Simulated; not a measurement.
Reactions of BGeH5Se, SMILES `B[Se][GeH3]`.

Computed with an electronic-structure code on PBE0-D4/def2-TZVP structures; ΔE is electronic, products minus reactants. CBS: MP2 limit from def2 TZ/QZ plus the TZ coupled-cluster correction, frozen cores. This one scheme is used for every species, atoms too. For atomizations the MP2-based limit and the directly extrapolated one differ by several kJ/mol either way, and by 10 to 25 for some Ge, Se and Sn compounds, so smaller differences from it don't rank the levels. DFT in def2-TZVPP. No spin–orbit coupling; open shells (•) take unrestricted orbitals. Spin–orbit coupling would lower the free atoms: a little for B; clearly for Ge, Se. def2 core potentials past Kr. Bonds to Ge, Se, Sn are less sure, by a few kJ/mol each and by 10 to 20 or more in all where they break to atoms, as the def2 sets lack core-valence functions. Scalar relativity is left out up to krypton. Each species was taken in one conformer, which may not be the lowest. Close contacts that the SMILES don't draw, and that count in the energies: H···Al 1.94 Å in `B[Se][AlH][CH3]`.

```tsv
reaction	CCSD(T)/CBS(def2) (kcal/mol)
`B[Se][GeH3]` + `CBCl` → `C[Se][GeH3]` + `BBCl`	?
`B[Se][GeH3]` + `[NH2][SnH3]` → `[BH2][SnH2][NH2]` + `[GeH3][SeH]`	24.4
`B[Se][GeH3]` → B• + Ge• + 5 H• + Se•	553.7
`B[Se][GeH3]` + `BNCC=C` → `BN(B)CC=C` + `[GeH3][SeH]`	-1.5
`B[Se][GeH3]` + `[SiH3]Cl` → `B[Se][SiH2]Cl` + GeH₄	-1.5
`B[Se][GeH3]` + `C#C[SiH3]` → `C#C[SiH2][GeH3]` + `B[SeH]`	?
`B[Se][GeH3]` + `CS[SiH2]O` → `BO[SiH2]SC` + `[GeH3][SeH]`	-9.8
`B[Se][GeH3]` + `[SiH3]O[SiH2][GeH3]` → `BO[SiH2][GeH3]` + `[SiH3][Se][GeH3]`	-2.9
`B[Se][GeH3]` + `[CH3][AlH][OH]` → `B[O][AlH][CH3]` + `[GeH3][SeH]`	?
`B[Se][GeH3]` + `[CH3][AlH2]` → `B[Se][AlH][CH3]` + GeH₄	-19.4
```

Question: Fill in the missing values. (An estimate is asked.)

Answer: the program gave: `B[Se][GeH3]` + `CBCl` → `C[Se][GeH3]` + `BBCl`: +39.4 kcal/mol; `B[Se][GeH3]` + `C#C[SiH3]` → `C#C[SiH2][GeH3]` + `B[SeH]`: +8.6 kcal/mol; `B[Se][GeH3]` + `[CH3][AlH][OH]` → `B[O][AlH][CH3]` + `[GeH3][SeH]`: -11.5 kcal/mol.

Largest T1 diagnostic: 0.014, for `B[Se][AlH][CH3]`.

Wall times of runs on species here (5 to 15 atoms): PBE0-D4/def2-TZVPP single point (24 runs), 0.7 to 6 s each; PBE0-D4/def2-TZVP relaxation (24 runs), 2.5 s to 1.8 min each; CCSD(T)/def2-TZVPP single point (24 runs), 2.6 s to 12 min each; PBE0-D4/def2-TZVP vibrational analysis (20 runs), 13 s to 3.9 min each. They ran on 2 to 4 threads of various Arm Neoverse and Intel Xeon processors (where recorded). Some hosts were shared with other jobs. The program was a development build.
